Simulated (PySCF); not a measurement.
Several orderings of computed values.

Each SMILES stands for a single optimised conformer of the isolated species, non-relativistic unless stated. Electronic properties by PySCF.

Dipoles, sizes and rotational constants follow the conformer. The torsions of the flexible species, by atom-mapped SMILES:
- `[CH2:1]=[CH:2][C@@H:3]([CH3:4])[SiH2:5][SiH2:6][PH:7]`: C1–C2–C3–C4 140°, C2–C3–Si5–Si6 58°, C3–Si5–Si6–P7 45°, H–P7–Si6–Si5 79°
- `[CH3:1][CH:2][CH2:3][O:4][CH2:5][F:6]`: C1–C2–C3–O4 -82°, C2–C3–O4–C5 -179°, C3–O4–C5–F6 -69°
- `[NH2:1][C:2]1[CH2:3][CH:4]([CH2:5][SH:6])[CH2:7]1`: C3–C4–C5–S6 -78°, H–N1–C2–C3 175°, H–N1–C2–C3 -55°, H–S6–C5–C4 57°
- `[CH3:1][O:2][C@@H:3]([CH3:4])[CH:5][F:6]`: C1–O2–C3–C4 169°, O2–C3–C5–F6 106°
- `[O:1]=[C:2]([OH:3])[c:4]1[cH:5][cH:6][o:7][c:8]1[O-:9]`: O1–C2–C4–C5 0°, H–O3–C2–O1 0°
- `[CH3:1]/[N:2]=[CH:3]\[C:4]([CH3:5])([CH3:6])[S-:7]`: N2–C3–C4–C5 152°

The conformers of `C[Si@@H]1CCC[Si@H]1[PH]` [doublet state] aren't listed.

(1) Rank by isotropic g value, highest first (unrestricted B3LYP/pcH-1, mean-field spin–orbit at GFN2-xTB geometries).
A. `[PH][Si@@H]1CCC[Si@H]1C` [radical]
B. `C[CH]COCF` [radical]
C. `N[C]1CC(CS)C1` [radical]
D. `ClC(Cl)=C1[CH]CC1` [radical]
E. `[PH][SiH2][SiH2][C@H](C)C=C` [radical]

(2) Rank by smallest rotational constant, lowest first (GFN2-xTB).
A. `CO[C@@H](C)[CH]F` [radical]
B. `C/N=C\C(C)(C)[S-]`
C. `C=C[C@@H](C)[SiH2][SiH2][PH]` [radical]
D. `O=C(O)C1=C([O-])OC=C1`
E. `N[C]1CC(CS)C1` [radical]
F. `C[CH]COCF` [radical]

## Answers

(1) E (2.01193), A (2.01170), D (2.00584), C (2.00272), B (2.00252).

(2) C (0.752 GHz), E (0.891 GHz), D (1.006 GHz), B (1.486 GHz), F (1.553 GHz), A (1.894 GHz).

Run times: 8 timed runs behind this (inputs of 12 to 19 atoms) needed 20 s to 2.8 min of wall time each (median 45 s), on one thread of various Arm Neoverse and Intel Xeon processors. The hosts were shared, so the times are rough.
